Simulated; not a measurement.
Starting geometry of a relaxation: Ti(O)2 (intended: SMILES [O]=[Ti]=[O]), positions of Ti1 and O2 exchanged.

```xyz
3

Ti     0.8649     0.3539    -1.0368
O      0.3568    -0.3079     0.3638
O     -1.2217    -0.0460     0.6730
```
Charge 0, spin multiplicity 1.

Level of theory: r2SCAN/def2-TZVP, restricted.

After 7 energy evaluations the energy has fallen by 66.0 kcal/mol and it rearranges. Against the start: Newly counted as bonds: Ti1–O3 (2.73 → 1.78 Å), O2–O3 (1.63 → 1.46 Å). The end point (C2v): minimum.

Final geometry:
```xyz
3

Ti     0.4414     0.3960    -0.9047
O      0.4238    -0.4854     0.6409
O     -0.8651     0.0894     0.2638
```

Another start of this set ends 108.3 kcal/mol lower at this level (the intended structure, SMILES [O]=[Ti]=[O]; C2v). Bonds are judged by distance (1.2 times the sum of covalent radii, 1.32 for bridging hydrogen, 1.5 where pieces are held stiffly; atoms across a flat four-ring of two O, N, S or halogen bridges, and doubly bridged s-block atoms, are not joined).
